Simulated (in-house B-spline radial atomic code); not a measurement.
Orbital energies and mean radii along the 75-electron series, configuration 1s2 2s2 2p6 3s2 3p6 3d10 4s2 4p6 4d10 4f14 5s2 5p6 5d3/2(4) 5d5/2(3). The effective charge is n√(-2ε), a non-relativistic measure. Computed with an all-electron radial atomic-structure program (B-spline basis): Dirac-Hartree-Fock, jj configuration that fills j = l - 1/2 first, finite nuclei.

```csv
ion,Z,energy of 5d5/2 (Eh),mean radius of 5d5/2 (bohr),energy of 4f5/2 (Eh),mean radius of 4f5/2 (bohr),energy of 5p1/2 (Eh),mean radius of 5p1/2 (bohr),energy of 4f7/2 (Eh),mean radius of 4f7/2 (bohr),effective charge of 5d5/2
Ir2+,77,-1.0703,1.6368,-3.7354,0.52776,-3.5382,1.0824,-3.6069,0.5335,7.3154
Pt3+,78,-1.6223,1.4999,-4.7338,0.50905,-4.2993,1.0424,-4.5921,0.51465,9.0063
Au4+,79,-2.2383,1.3951,-5.8273,0.49188,-5.1333,1.0048,-5.6715,0.49737,10.579
Hg5+,80,-2.9126,1.3104,-7.008,0.47604,-6.0332,0.96952,-6.8372,0.48144,12.068
Tl6+,81,-3.6415,1.2395,-8.2706,0.46137,-6.9953,0.93657,-8.084,0.46669,13.493
Pb7+,82,?,?,?,?,?,?,?,?,?
Bi8+,83,?,?,?,?,?,?,?,?,?
Po9+,84,-6.1326,1.078,-12.52,0.42307,-10.233,0.8498,-12.28,0.42822,17.511
At10+,85,-7.0596,1.0355,-14.083,0.41187,-11.426,0.82433,-13.823,0.41698,18.788
Rn11+,86,-8.0333,0.99712,-15.718,0.40133,-12.674,0.80033,-15.436,0.40639,20.042
Fr12+,87,-9.0529,0.96209,-17.422,0.39137,-13.978,0.77767,-17.119,0.39641,21.275
Ra13+,88,?,?,?,?,?,?,?,?,?
Ac14+,89,-11.227,0.90027,-21.038,0.37303,-16.753,0.73591,-20.687,0.37801,23.693
Th15+,90,-12.381,0.87278,-22.949,0.36455,-18.223,0.71661,-22.571,0.36951,24.881
Pa16+,91,-13.579,0.84719,-24.926,0.35648,-19.75,0.69825,-24.521,0.36142,26.057
```

(1) Fill in the row of Pb7+.

(2) Fill in the row of Bi8+.

(3) Fill in the row of Ra13+.

(4) How does the screening of 5d5/2 change?

## Answers

(1) energy of 5d5/2 (Eh): -4.4223; mean radius of 5d5/2 (bohr): 1.1786; energy of 4f5/2 (Eh): -9.6117; mean radius of 4f5/2 (bohr): 0.44773; energy of 5p1/2 (Eh): -8.0169; mean radius of 5p1/2 (bohr): 0.90575; energy of 4f7/2 (Eh): -9.4083; mean radius of 4f7/2 (bohr): 0.45299; effective charge of 5d5/2: 14.87.

(2) energy of 5d5/2 (Eh): -5.2531; mean radius of 5d5/2 (bohr): 1.1253; energy of 4f5/2 (Eh): -11.029; mean radius of 4f5/2 (bohr): 0.435; energy of 5p1/2 (Eh): -9.0966; mean radius of 5p1/2 (bohr): 0.87688; energy of 4f7/2 (Eh): -10.808; mean radius of 4f7/2 (bohr): 0.44019; effective charge of 5d5/2: 16.207.

(3) energy of 5d5/2 (Eh): -10.118; mean radius of 5d5/2 (bohr): 0.92994; energy of 4f5/2 (Eh): -19.196; mean radius of 4f5/2 (bohr): 0.38195; energy of 5p1/2 (Eh): -15.338; mean radius of 5p1/2 (bohr): 0.75623; energy of 4f7/2 (Eh): -18.869; mean radius of 4f7/2 (bohr): 0.38696; effective charge of 5d5/2: 22.492.

(4) Z less the effective charge goes from 69.68 at Z = 77 to 64.94 at Z = 91; as the effective charge is taken from the energy by the non-relativistic formula, relativistic binding enters this too.

Cost: 15 timed runs behind this took 0.95 to 1.8 s of wall time each (median 1.3 s), on one thread (processor not recorded).
